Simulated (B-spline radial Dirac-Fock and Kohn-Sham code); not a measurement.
**Core and valence levels of Ds**

System: atomic darmstadtium, configuration [Rn] 5f14 6d9 7p1 (not the ground configuration); nuclear rms radius 6.0522 fm (A = 282).

The computed values come from a B-spline atomic structure program: Dirac-Fock ΔSCF + Breit + QED. Correlation and solid-state effects are left out. Energies are counted from the vacuum level. Subshells whose hole state is unreliable or did not converge are left out.

All terms are in eV, carry their sign (relaxation lowers the binding energy) and add up to the binding energy; ⟨r⟩ is the mean radius of the orbital in the initial state.

| subshell | −ε (Koopmans) | relaxation | Breit | self-energy | vacuum polarisation | binding energy | ⟨r⟩ (bohr) |
| --- | --- | --- | --- | --- | --- | --- | --- |
| K (1s) | 183233.6 | -130.33 | -919.85 | -746.55 | 252.10 | 181689.0 | 0.010 |
| L1 (2s) | 37122.1 | -78.42 | -127.41 | -141.03 | 47.87 | 36823.1 | 0.042 |
| L2 (2p1/2) | 36065.6 | -86.28 | -212.87 | -29.21 | 11.17 | 35748.5 | 0.033 |
| L3 (2p3/2) | 26274.8 | -74.73 | -93.11 | -12.61 | -1.26 | 26093.1 | 0.046 |
| M1 (3s) | 9996.1 | -46.96 | -27.37 | -32.65 | 11.56 | 9900.7 | 0.110 |
| M2 (3p1/2) | 9495.3 | -49.26 | -45.58 | -7.67 | 3.02 | 9395.8 | 0.102 |
| M3 (3p3/2) | 7121.6 | -42.97 | -18.68 | -3.72 | -0.40 | 7055.8 | 0.125 |
| M4 (3d3/2) | 6352.3 | -47.53 | -18.29 | 1.62 | -0.45 | 6287.6 | 0.107 |
| M5 (3d5/2) | 5939.5 | -45.71 | -12.19 | 0.67 | -0.40 | 5881.8 | 0.113 |
| N1 (4s) | 2875.5 | -25.35 | -7.03 | -9.26 | 3.31 | 2837.2 | 0.237 |
| N2 (4p1/2) | 2633.1 | -25.82 | -11.81 | -2.03 | 0.86 | 2594.3 | 0.233 |
| N3 (4p3/2) | 1955.8 | -22.49 | -4.04 | -0.96 | -0.14 | 1928.1 | 0.274 |
| N4 (4d3/2) | 1579.8 | -23.19 | -3.53 | 0.50 | -0.14 | ? | 0.266 |
| N5 (4d5/2) | 1467.7 | -22.32 | -1.95 | 0.25 | -0.13 | 1443.5 | 0.277 |
| N6 (4f5/2) | 974.3 | -23.97 | -0.61 | 0.52 | -0.11 | 950.1 | 0.257 |
| N7 (4f7/2) | 941.9 | -23.51 | 0.11 | 0.40 | -0.10 | 918.8 | 0.262 |
| O1 (5s) | 749.3 | -12.95 | -1.80 | -2.66 | 0.96 | 732.9 | 0.474 |
| O2 (5p1/2) | 641.0 | -12.71 | -3.00 | -0.54 | 0.24 | 625.0 | 0.483 |
| O3 (5p3/2) | 452.1 | -10.76 | -0.79 | -0.23 | -0.04 | 440.3 | 0.565 |
| O4 (5d3/2) | 292.4 | -10.07 | -0.55 | 0.15 | -0.04 | 281.8 | 0.601 |
| O6 (5f5/2) | 74.70 | -8.11 | 0.15 | 0.10 | -0.02 | 66.82 | 0.744 |
| O7 (5f7/2) | 69.07 | -7.87 | 0.28 | 0.08 | -0.02 | 61.54 | 0.761 |
| P1 (6s) | 137.8 | -5.20 | -0.36 | -0.64 | 0.23 | 131.8 | 0.992 |
| P2 (6p1/2) | 98.55 | -4.73 | -0.57 | -0.12 | 0.05 | 93.19 | 1.064 |
| P3 (6p3/2) | 59.42 | -3.39 | -0.08 | -0.03 | -0.01 | 55.90 | 1.302 |
| P4,5 (6d) | 12.47 | -2.00 | 0.01 | 0.01 | 0.00 | 10.50 | 1.937 |
| Q2,3 (7p) | 3.82 | -0.06 | -0.01 | -0.01 | 0.00 | 3.74 | 5.418 |

Q: Which binding energy belongs in the row of N4 (4d3/2)?

A: 1553.5 eV, the sum of the terms in that row (to rounding).

For the deepest level, K (1s), the Breit terms make up -0.506 % of the binding energy, QED -0.272 % and orbital relaxation -0.072 %.

Spin-orbit splittings: 2p 9655.4 eV, 3p 2340.0 eV, 3d 405.8 eV, 4p 666.2 eV, 4d 109.9 eV, 4f 31.27 eV, 5p 184.7 eV.
